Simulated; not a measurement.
Reactions of C$_{2}$H$_{8}$NP, SMILES `CN(C)P`.

Program: an electronic-structure code. Geometries: PBE0-D4/def2-TZVP. ΔE: electronic, gas phase. CCSD(T)/CBS adds triple-zeta CCSD(T) − MP2 to the extrapolated MP2 energy (def2 sets, frozen cores). DFT in def2-TZVPP. def2 core potentials past Kr. For As, Br, Ga, Ge, Sb, Se outer-core shells are correlated without core-valence functions, which leaves a few kJ/mol of doubt a bond. Scalar relativity is left out up to krypton. One conformer a species, not always the lowest.

```csv
reaction,B2PLYP (kJ/mol),PBE0-D4 (kJ/mol),ωB97X-V (kJ/mol),ωB97M-V (kJ/mol),CCSD(T)/CBS(def2) (kJ/mol)
`CN(C)P` + `OB(Br)Br` → `COB(Br)Br` + `CNP`,26,30,28,29,30
`CN(C)P` + `C[SiH2][GeH2][CH3]` → `[CH3][GeH2][SiH2]P` + `CN(C)C`,18,9,16,21,15
`CN(C)P` + `[SeH][SiH2][SeH]` → `P[Se][SiH2][SeH]` + dimethylamine,-33,-39,-29,-30,-34
`CN(C)P` + `C[SiH2]C#N` → `N#C[SiH2]P` + `CN(C)C`,30,22,29,33,28
`CN(C)P` + `O[AsH2]` → `PO[AsH2]` + dimethylamine,-3,3,0,0,0
`CN(C)P` + `[PH2][GaH2]` → `P[PH][GaH2]` + dimethylamine,-12,-27,-11,-12,-21
`CN(C)P` + `B1C[SiH2]1` → `PB1C[SiH2]1` + dimethylamine,-47,-57,-48,-41,-46
`CN(C)P` + `[OH][SbH2]` → `P[O][SbH2]` + dimethylamine,-8,-2,-6,-5,-5
`CN(C)P` + `O[SiH2][SiH2]CCl` → `P[SiH2]CCl` + `CN(C)[SiH2]O`,-116,-112,-111,-117,-117
`CN(C)P` + `C=[C]([AlH2])S` → `C=[C]([AlH2])SC` + `CNP`,-12,-14,-11,-12,-12
```

Largest T1 diagnostic: 0.017, for `PB1C[SiH2]1`.

Wall times of runs on species here (5 to 14 atoms): PBE0-D4/def2-TZVPP single point (25 runs), 1.1 to 23 s each on 2 to 4 threads, plus one NVIDIA H100 GPU for one of the runs; PBE0-D4/def2-TZVP vibrational analysis (23 runs), 27 s to 7.7 min each on 2 to 4 threads. They ran on various AMD EPYC, Arm Neoverse and Intel Xeon processors (where recorded). Some hosts and some GPUs were shared, and the program was a development build.
